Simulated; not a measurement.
Basis-set extrapolation for CH$_{8}$BNOSi (PBE0-D4/def2-TZVP geometry, frozen core, the Gaussian-basis code of the program). Multiplicity 1, RHF reference.

```csv
,def2-TZVPP,def2-QZVPP
HF,-485.627815,-485.646571
MP2 correlation,-0.874345,-0.936406
CCSD(T) correlation,-0.951500,not run
```

Energies in hartree. Use E(X) = E(∞) + A·exp(−7.88·√X) for Hartree–Fock and E(X) = E(∞) + B·X^(−2.97) for correlation, with X = 3 and 4, and add CCSD(T) minus MP2 of the smaller set to the MP2 limit.

What is the CCSD(T) energy at the basis-set limit?

HF limit: -485.646571 + (-0.018756) × 0.13774 = -485.64915. MP2 limit: -0.936406 + (-0.062061) × 0.74074 = -0.98238. Higher-order term: -0.951500 − (-0.874345) = -0.07715. Total: -486.70868 hartree, 339.6 kJ/mol below CCSD(T)/def2-TZVPP.

Wall times of runs on this molecule (13 atoms): PBE0-D4/def2-TZVPP single point, 3 s; CCSD(T)/def2-TZVPP single point, 3.3 min. They ran on 4 threads of Arm Neoverse V2. The hosts were shared, and the program was a development build.
